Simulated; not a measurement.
Vertical singlet–triplet gap (eV) of eight silicon and germanium compounds: PBE beside CAM-B3LYP, computed with an electronic-structure code for isolated molecules in the bases named; differences from unrounded values. The eight are the first of their class met in an unordered collection, after screening for sound electronic states; none was chosen by its value. Functionals give these values as differences of separate SCF runs (ΔSCF), EOM-CCSD as a root; each molecule has one DFT geometry for both levels.

| molecule | basis | CAM-B3LYP | PBE | difference |
|---|---|---|---|---|
| C3H9ClOSi, SMILES Cl[Si@@H](C)COC | def2-SVPD | 7.09 | 6.30 | -0.79 |
| CH7FN2Si, SMILES F[Si@@H](N)NC | def2-TZVPD | 6.19 | [?] | [?] |
| C2H12N2Si2, SMILES CN([SiH3])[Si@@H](C)N | def2-SVPD | 6.05 | 5.31 | -0.74 |
| C4H10OSi, SMILES C[C@@]1(OCC1)[SiH3] | def2-SVPD | 6.34 | 5.53 | -0.81 |
| C2H10O2Si2, SMILES CC([SiH2]O)[SiH2]O | def2-SVPD | 6.76 | 5.63 | -1.13 |
| CH10N2Si3, SMILES N[Si@@H]1N[SiH2]C[SiH2]1 | def2-SVPD | 5.85 | [?] | [?] |
| C3H10OSi2, SMILES [SiH2]1CO[Si@H](C)C1 | def2-SVPD | 6.76 | 5.90 | -0.86 |
| Si(F)(Br)(NH2)2 (BrFH₄N₂Si), SMILES Br[Si](F)(N)N | def2-SVPD | 6.78 | [?] | [?] |

**Question.** Complete the blanks. (The exact figures need the calculation; the answer reports its results.)

**Answer.** 
- Si(F)(Br)(NH2)2 (BrFH₄N₂Si), SMILES Br[Si](F)(N)N, PBE: 5.91
- Si(F)(Br)(NH2)2 (BrFH₄N₂Si), SMILES Br[Si](F)(N)N, difference: -0.87
- CH10N2Si3, SMILES N[Si@@H]1N[SiH2]C[SiH2]1, PBE: 5.00
- CH10N2Si3, SMILES N[Si@@H]1N[SiH2]C[SiH2]1, difference: -0.85
- CH7FN2Si, SMILES F[Si@@H](N)NC, PBE: 5.71
- CH7FN2Si, SMILES F[Si@@H](N)NC, difference: -0.48

PBE lies below CAM-B3LYP in 8 and above it in 0 of the eight; the mean signed difference is -0.82 and the largest -1.13 eV.
